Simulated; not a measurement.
The same path of FGeH$_{3}$O (6 atoms, charge 0, multiplicity 1) was run twice with different band settings. Lost on the way: Ge1–H3. Made: H3–O5.

Computed with RKS PBE0-D4/def2-SVP.

Relaxed end points:

```xyz
6
Properties=species:S:1:pos:R:3
Ge 0.178 0.044 0.132
F 0.260 0.111 1.870
H 1.607 -0.285 -0.327
H -0.425 1.352 -0.376
O -0.972 -1.220 -0.294
H -0.724 -2.091 0.035
```

```xyz
6
Properties=species:S:1:pos:R:3
Ge 0.471 0.867 -0.255
F 0.843 0.311 1.428
H 0.413 -1.378 0.580
H -1.126 0.968 -0.012
O 0.135 -1.334 -0.357
H -0.813 -1.523 -0.344
```

Common settings: spring 5.0 eV/Å²; optimiser quadratic models (default); start path through a guess of the saddle point; force threshold 0.05 eV/Å; iteration limit 60; end points relaxed.

| run | movable images | climbing image |
| --- | --- | --- |
| 1 | 7 | yes |
| 2 | 3 | no |

(1) What does each run give, and how far can it be trusted?

Answers

(1) Run 1: converged after 25 iterations, highest image 2.608 eV above the first end. Neighbouring images differ by up to 2.2 eV, so the band resolves the path poorly. A vibrational analysis at the climbing image gives one clearly imaginary mode, 1301i cm⁻¹: a first-order saddle point.
Run 2: converged after 23 iterations, highest image 1.697 eV above the first end. No image climbed, so the highest image needn't sit at the top of the path. A band with more images between the same ends climbed to 2.61 eV, so this one has probably stepped over the top. So few images can step over the top or miss a turn of the path.
The orbitals stay closed-shell, which can raise the energy where a bond breaks towards radicals; this wasn't checked here.

Wall time of the runs: PBE0-D4/def2-SVP vibrational analysis, 33 s; PBE0-D4/def2-SVP relaxation (2 runs, 6 atoms), 28 to 53 s each; PBE0-D4/def2-SVP path search (2 runs, 6 atoms), 89 s to 3.6 min each. They ran on one thread of Intel Xeon 6975P-C (Granite Rapids). Launch command: `dft run input.yaml --threads 1 --pin off --max-ram 2048MiB --backend cpu --events-out ev --progress --plain --runs-dir out`. This isn't a like-for-like benchmark. The hosts were shared, and the program was a development build.
